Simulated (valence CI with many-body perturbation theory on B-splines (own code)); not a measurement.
Results of a calculation; reference values are marked as such.
Sensitivity of CI+MBPT for Rg⁴⁰⁺

Method: relativistic CI+MBPT: three valence electrons over a frozen Dirac-Fock core [Xe] 4f14, radial functions for each j: 6 s, 6 p, 5 d, 5 f, 1 g, with the one-electron correlation potential Σ1 (screened to all orders), the two-electron term Σ2, the three-electron term Σ3, Breit, model QED; selected single and double excitations, second order for the rest, scaled by the run's own slope (own B-spline code, finite nucleus).

The last digits are not significant, and no measured levels were compared; by estimate large intervals hold to a few tenths of a per cent, small ones and those within an open d or f shell to about a per cent. Only levels of the ground parity were solved; by the run's estimate the other parity begins above the list, which can be wrong where configurations are misplaced. The start configuration was taken from a lighter ion of the sequence.

The reference run has the lowest level (5d3/2^3) J=3/2 and an ionisation energy of 1474.06 eV. Its largest variational space holds 2259 state functions.

Levels are named by their leading jj configuration (3d3/2^4 stands for four electrons in 3d with j = 3/2), which in mixed levels can hold well under half, so a name can repeat and another be missing. Letters in brackets count levels of one name in rising energy.

Changed runs:
A. cutoff of virtual states (hartree) 24642 → 103000
B. QED terms on → off; scale of Σ1 1 → 0
C. Davidson tolerance 2e-05 → 0.0003
D. box radius (bohr) 4.5963 → 0.51 (bad on purpose)

Excitation energies of the reference run in cm⁻¹, and shifts in cm⁻¹:

```tsv
Level	Reference	A	B	C
(5d3/2^2 5d5/2) J=5/2 [a]	287299	+0.4	-2823	0
(5d3/2^2 5d5/2) J=3/2	300664	+0.4	-2810	0
(5d3/2^2 5d5/2) J=1/2	315222	+0.4	-2818	0
(5d3/2^2 5d5/2) J=9/2	315331	+0.4	-2828	0
(5d3/2^2 5d5/2) J=7/2	315803	+0.4	-2843	0
(5d3/2^2 5d5/2) J=5/2 [b]	376412	+0.4	-2858	0
(5d3/2 5d5/2^2) J=7/2 [a]	597683	+0.9	-5631	0
(5d3/2 5d5/2^2) J=9/2	612148	+0.9	-5654	0
(5d3/2 5d5/2^2) J=3/2 [a]	621652	+0.9	-5635	0
(5d3/2 5d5/2^2) J=1/2	629420	+0.9	-5644	0
(5d3/2 5d5/2^2) J=5/2 [a]	630116	+0.9	-5619	0
(5d3/2 5d5/2^2) J=11/2	636787	+0.9	-5657	0
Ionisation energy (eV)	1474.06	+8e-05	-2.84	0
```

No effect on these energies: C.

Run D: It gave no result. The program said: "index 1 is out of bounds for axis 0 with size 1".

Timing: 5 timed runs behind this (1 unconverged or failed) lasted 0.4 to 67 s of wall time each (median 57 s), on one thread of AMD EPYC 7R43 (Zen 3). The hosts were shared with other jobs, which can slow a run.
